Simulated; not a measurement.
The berkelium ion Bk+, configuration [Rn] 5f7.5 7s1.5 7p1 (fractional occupations, a model configuration).

Method: scalar-relativistic Kohn-Sham, r2SCAN, spin-polarised, spherical densities, finite nucleus; open shells are filled with parallel spins first (spin-orbit coupling, left out, can overturn this in heavy ions); meta-GGA in the generalised Kohn-Sham scheme; Fermi nuclear charge, rms radius 5.82 fm (estimated from 0.836 A^(1/3) + 0.57 fm); computed with a radial shooting solver on a logarithmic mesh with Libxc functionals.

Energy parts (hartree):
total: -32051.5862
kinetic: 38549.5192
electron-nucleus: -81863.4078
Hartree: 11781.9470
exchange-correlation: -519.6447

Orbitals (lengths in bohr, moments of r in powers of bohr; r(90%) holds 90 % of the orbital's charge):
| orbital | occ. | eigenvalue (hartree) | <r> | r(90%) | <r^4> |
|---|---|---|---|---|---|
| 1s up | 1 | -4858.962 | 0.01260 | 0.0235 | 1.472e-07 |
| 1s down | 1 | -4858.962 | 0.01260 | 0.0235 | 1.472e-07 |
| 2s up | 1 | -929.3616 | 0.05283 | 0.0828 | 0.00001960 |
| 2s down | 1 | -929.3616 | 0.05283 | 0.0828 | 0.00001960 |
| 2p up | 3 | -757.2467 | 0.04999 | 0.0819 | 0.00001889 |
| 2p down | 3 | -757.2462 | 0.04999 | 0.0819 | 0.00001889 |
| 3s up | 1 | -239.6954 | 0.1364 | 0.201 | 0.0006882 |
| 3s down | 1 | -239.6503 | 0.1364 | 0.201 | 0.0006880 |
| 3p up | 3 | -192.3616 | 0.1419 | 0.212 | 0.0008571 |
| 3p down | 3 | -192.3138 | 0.1419 | 0.212 | 0.0008569 |
| 3d up | 5 | -154.4270 | 0.1295 | 0.200 | 0.0006684 |
| 3d down | 5 | -154.3905 | 0.1295 | 0.200 | 0.0006681 |
| 4s up | 1 | -63.73033 | 0.2937 | 0.419 | 0.01350 |
| 4s down | 1 | -63.70930 | 0.2938 | 0.420 | 0.01351 |
| 4p up | 3 | -48.24978 | 0.3184 | 0.459 | 0.01924 |
| 4p down | 3 | -48.23664 | 0.3184 | 0.459 | 0.01924 |
| 4d up | 5 | -33.73811 | 0.3296 | 0.486 | 0.02387 |
| 4d down | 5 | -33.72130 | 0.3296 | 0.486 | 0.02384 |
| 4f up | 7 | -18.81821 | 0.3215 | 0.495 | 0.02538 |
| 4f down | 7 | -18.78107 | 0.3215 | 0.494 | 0.02527 |
| 5s up | 1 | -15.04362 | 0.6041 | 0.851 | 0.2319 |
| 5s down | 1 | -14.91793 | 0.6016 | 0.847 | 0.2282 |
| 5p up | 3 | -10.17811 | 0.6814 | 0.967 | 0.3851 |
| 5p down | 3 | -10.00397 | 0.6783 | 0.963 | 0.3791 |
| 5d up | 5 | -5.29017 | 0.7885 | 1.14 | 0.7454 |
| 5d down | 5 | -5.08004 | 0.7858 | 1.14 | 0.7432 |
| 5f up | 7 | -0.80813 | 1.131 | 1.78 | 4.719 |
| 5f down | 0.5 | -0.60696 | 1.174 | 1.88 | 6.086 |
| 6s up | 1 | -2.68601 | 1.304 | 1.85 | 5.139 |
| 6s down | 1 | -2.52277 | 1.328 | 1.89 | 5.576 |
| 6p up | 3 | -1.46783 | 1.602 | 2.30 | 12.40 |
| 6p down | 3 | -1.36126 | 1.639 | 2.36 | 13.55 |
| 7s up | 1 | -0.47336 | 3.360 | 4.82 | 231.0 |
| 7s down | 0.5 | -0.40384 | 3.404 | 4.88 | 245.0 |
| 7p up | 1 | -0.27602 | 4.281 | 6.10 | 600.0 |
| 7p down | 0 | -0.20648 | 4.245 | 5.99 | 567.6 |

The highest occupied level is 7p up at -7.511 eV. Spin moment in Bohr magnetons: 8. The density falls to 0.001 e/bohr^3 at r = 5.15 bohr. Summed over all electrons, <r^2> = 87.84 bohr^2, which gives a Langevin (diamagnetic) susceptibility term of -69.6 x 10^-6 cm^3/mol. The electron density at the nucleus is 1.054e+07 e/bohr^3 (large components only). The spin density at the nucleus is 149.5 e/bohr^3 (1s 0.4, 2s -1.7, 3s -40.8, 4s 53.4, 5s -159.9, 6s 144.1, 7s 154.1).

The calculation behind this took 0.35 s of wall time on one thread (processor not recorded).
